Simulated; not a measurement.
Values are calculated unless marked as measured or tabulated.
Polarisability of neutral astatine, [Hg] 6p5, at imaginary frequency. Code: a radial shooting solver on a logarithmic mesh with Libxc functionals. Model: scalar-relativistic Kohn-Sham, LB94 model potential, spin-polarised, spherical densities, finite nucleus; open shells are filled with parallel spins first (spin-orbit coupling, left out, can overturn this in heavy ions); Fermi nuclear charge, rms radius 5.5391 fm. Response by self-consistent Sternheimer equations with the Hartree and adiabatic LDA kernel, the relativistic mass of each level held fixed and spin-orbit coupling left out.

w (hartree),alpha1(iw) (bohr^3)
0.00266,37.01
0.0143,36.96
0.0360,36.66
0.0697,35.76
0.118,33.69
0.186,29.98
0.280,24.69
0.413,18.58
0.605,12.78
0.892,8.119
1.35,4.820
2.12,2.660
3.59,1.283
6.94,0.4718
17.5,0.1091

Static values: alpha1 = 37.01 bohr^3 (5.485 angstrom^3; uncoupled 60.91). C6 = 444.7, triple-dipole C9 = 11610 atomic units. One-pole (London) frequency 4 C6 / (3 alpha1^2) = 0.433 hartree, against 0.406 for minus the highest occupied eigenvalue. Recommended static value: 42 bohr^3 (Schwerdtfeger and Nagle, 2023 table).

Run time: the calculation behind this took 2.3 s of wall time on one thread (processor not recorded).
